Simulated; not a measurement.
Q: Spin polarisation of the 6s1 shell in the lutetium ion Lu2+. Start: [Xe] 4f14 6s(up 0.5, down 0.5); electrons of 6s are moved from spin down to spin up, other shells keep equal spins. Method: non-relativistic Kohn-Sham, TPSS, spin-polarised, spherical densities, point nucleus; meta-GGA in the generalised Kohn-Sham scheme; computed with a radial shooting solver on a logarithmic mesh with Libxc functionals. Estimate the energy gained and the exchange splitting at a moment of 1 Bohr magnetons.

A: At moment 1 the spin-polarisation energy is -0.236 eV and the 6s exchange splitting 1.117 eV, that is 1.117 eV per Bohr magneton; E = -I m^2/4 would give I = 0.945 eV.

Cost: of two timed runs behind this, the shorter took 0.2 s of wall time and the longer 0.21 s, on one thread (processor not recorded).
